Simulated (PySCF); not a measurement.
## Electron correlation in Am²⁺ (americium, charge +2)

[Rn] 5f6 6d1, one real determinant (an excited configuration). Computed with PySCF 2.14 in cc-pVDZ-X2C, with scalar relativity by spin-free X2C-1e. Frozen: [Xe] 4f14 5d10; 15 electrons correlated.

```
  level  correlation energy (mhartree)
   CCSD                        -379.60
    (T)                          -9.92
CCSD(T)                        -389.52
```

Diagnostics: T1 = 0.0057, D1 = 0.0132, largest double amplitude 0.051.

The real determinant used has ⟨L²⟩ near 18 against 30 for a pure H term, so it mixes terms. Spin-orbit coupling, absent here, splits the open shell strongly.

Cost of the coupled-cluster step: about 20 core-seconds, for 15 correlated electrons.

Iterations:

```
CC2 = 0
CCSD nocc = (np.int64(11), np.int64(4)), nmo = (61, 61)
frozen orbitals [[0, 1, 2, 3, 4, 5, 6, 7, 8, 9, 10, 11, 12, 13, 14, 15, 16, 17, 18, 19, 20, 21, 22, 23, 24, 25, 26, 27, 28, 29, 30, 31, 32, 33, 34, 35, 36, 37, 38], [0, 1, 2, 3, 4, 5, 6, 7, 8, 9, 10, 11, 12, 13, 14, 15, 16, 17, 18, 19, 20, 21, 22, 23, 24, 25, 26, 27, 28, 29, 30, 31, 32, 33, 34, 35, 36, 37, 38]]
max_cycle = 100
direct = 0
conv_tol = 1e-08
conv_tol_normt = 1e-06
diis_space = 8
diis_start_cycle = 0
Init t2, MP2 energy = -0.385747925143243
Init E_corr(UCCSD) = -0.385747925148487
cycle = 1  E_corr(UCCSD) = -0.369551305503489  dE = 0.0161966196  norm(t1,t2) = 0.0528932
cycle = 2  E_corr(UCCSD) = -0.377942751042711  dE = -0.00839144554  norm(t1,t2) = 0.0163191
cycle = 3  E_corr(UCCSD) = -0.378609339996628  dE = -0.000666588954  norm(t1,t2) = 0.00823428
cycle = 4  E_corr(UCCSD) = -0.379467466982511  dE = -0.000858126986  norm(t1,t2) = 0.00518532
cycle = 5  E_corr(UCCSD) = -0.379499400287866  dE = -3.19333054e-05  norm(t1,t2) = 0.00387373
cycle = 6  E_corr(UCCSD) = -0.37946418199498  dE = 3.52182929e-05  norm(t1,t2) = 0.00235013
cycle = 7  E_corr(UCCSD) = -0.379618399978842  dE = -0.000154217984  norm(t1,t2) = 0.000838615
cycle = 8  E_corr(UCCSD) = -0.379601520694077  dE = 1.68792848e-05  norm(t1,t2) = 0.000275036
cycle = 9  E_corr(UCCSD) = -0.379595138963755  dE = 6.38173032e-06  norm(t1,t2) = 0.000191243
cycle = 10  E_corr(UCCSD) = -0.379601737362837  dE = -6.59839908e-06  norm(t1,t2) = 0.000155826
cycle = 11  E_corr(UCCSD) = -0.379599686539872  dE = 2.05082296e-06  norm(t1,t2) = 0.000100652
cycle = 12  E_corr(UCCSD) = -0.37960066533334  dE = -9.78793468e-07  norm(t1,t2) = 3.87231e-05
cycle = 13  E_corr(UCCSD) = -0.379600475553307  dE = 1.89780033e-07  norm(t1,t2) = 1.11872e-05
cycle = 14  E_corr(UCCSD) = -0.379600414116052  dE = 6.14372553e-08  norm(t1,t2) = 4.815e-06
cycle = 15  E_corr(UCCSD) = -0.379600354687521  dE = 5.94285307e-08  norm(t1,t2) = 2.67205e-06
cycle = 16  E_corr(UCCSD) = -0.379600306791644  dE = 4.78958777e-08  norm(t1,t2) = 1.87545e-06
cycle = 17  E_corr(UCCSD) = -0.3796003137509  dE = -6.95925584e-09  norm(t1,t2) = 1.38091e-06
cycle = 18  E_corr(UCCSD) = -0.379600319939816  dE = -6.18891627e-09  norm(t1,t2) = 8.50211e-07
UCCSD converged
E(UCCSD) = -30384.57473339532  E_corr = -0.3796003199398158
UCCSD(T) correction = -0.0099186771547264
```

The reference is one real determinant that mixes LS terms of this configuration.
